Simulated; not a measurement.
Reactions of Br₂ClHOSi, SMILES `O[Si](Cl)(Br)Br`.

Gas-phase electronic energies from the program, PBE0-D4/def2-TZVP geometries. CBS: MP2 limit from def2 TZ/QZ plus the TZ coupled-cluster correction, frozen cores. This one scheme is used for every species. Double bonds are as drawn, so ΔE can hold a change between cis and trans. Functionals use def2-TZVPP. B3LYP here is the variant with VWN-RPA as its local correlation; programs differ in this. For Br, Ge outer-core shells are correlated without core-valence functions, which leaves a few kJ/mol of doubt a bond. Scalar relativity is left out up to krypton. One conformer a species, not always the lowest.

```csv
reaction,B3LYP-D4 (eV),ωB97X-V (eV),PBE-D4 (eV),MP2/CBS(def2) (eV)
`O[Si](Cl)(Br)Br` + `C/C=C(\N)F` → `F[Si](Cl)(Br)Br` + `C/C=C(\N)O`,-0.39,-0.39,-0.40,-0.45
`O[Si](Cl)(Br)Br` + HCl → `Cl[Si](Cl)(Br)Br` + H₂O,0.17,0.18,0.08,0.07
`O[Si](Cl)(Br)Br` + `F[CH2][GeH3]` → `O[SiH](Cl)Br` + `F[CH2][GeH2][Br]`,-0.03,-0.04,0.01,0.04
`O[Si](Cl)(Br)Br` + `BBBr` → `Cl[Si](Br)(Br)Br` + `BBO`,-0.20,-0.18,-0.23,-0.19
`O[Si](Cl)(Br)Br` + `FB(Br)Br` → `O[Si](F)(Cl)Br` + `BrB(Br)Br`,0.13,0.12,0.14,0.02
`O[Si](Cl)(Br)Br` + `C=C([SiH3])OC` → `O[Si]([SiH3])(Cl)Br` + `C=C(Br)OC`,1.34,1.39,1.21,1.53
```

Task: Give the CCSD(T)/CBS values in the same order. (An estimate is asked.)

Result: the program gave: -0.44, 0.13, 0.01, -0.16, 0.05, 1.45 eV.

Largest T1 diagnostic: 0.013, for `BBO`.

Wall-clock times of runs on species here (2 to 13 atoms): PBE-D4/def2-TZVPP single point (19 runs), 0.25 to 11 s each on 2 to 4 threads; CCSD(T)/def2-TZVPP single point (19 runs), 0.25 s to 5.3 min each on 2 to 4 threads, plus one NVIDIA H100 GPU for one of the runs. They ran on various AMD EPYC, Arm Neoverse and Intel Xeon processors (where recorded). Some hosts and some GPUs were shared, and the program was a development build.
